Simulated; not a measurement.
Values are calculated unless marked as measured or tabulated.
Q: These are the eigenvalues of the occupied orbitals of an atom or ion with whole-number occupations (hartree). Level of theory: Dirac Kohn-Sham, PBE, spin-unpolarised, spherical densities, finite nucleus; Fermi nuclear charge, rms radius of each element as measured or else 0.836 A^(1/3) + 0.57 fm (a radial shooting solver on a logarithmic mesh with Libxc functionals).

1s1/2: -4139.164
2s1/2: -769.9955
2p1/2: -742.9331
2p3/2: -609.7204
3s1/2: -193.7304
3p1/2: -181.2694
3p3/2: -150.6690
3d3/2: -130.5875
3d5/2: -124.3414
4s1/2: -49.08858
4p1/2: -43.46246
4p3/2: -35.53025
4d3/2: -26.47435
4d5/2: -25.01062
4f5/2: -13.12326
4f7/2: -12.74592
5s1/2: -10.90926
5p1/2: -8.74143
5p3/2: -6.89331
5d3/2: -3.70343
5d5/2: -3.42929
6s1/2: -1.75163
6p1/2: -1.12005
6p3/2: -0.80673
5f5/2: -0.18826
7s1/2: -0.16214
6d3/2: -0.12146

Which element is it, and in what charge state? The configuration may be excited. Open shells, if any, fill j = l - 1/2 first.

A: Z = 91, protactinium, charge 0: Pa in [Rn] 5f1 6d2 7s2. The list shows which subshells hold electrons but not how many an open one holds; the 1s level, -4139.2 hartree, gives Z - s = 91.0 by -(Z - s)^2/2, which with screening and relativity narrows Z to a few neighbours, and the depths of the outer levels then fix element, charge and occupations together.

Timing: the calculation behind this took 0.21 s of wall time on one thread (processor not recorded).
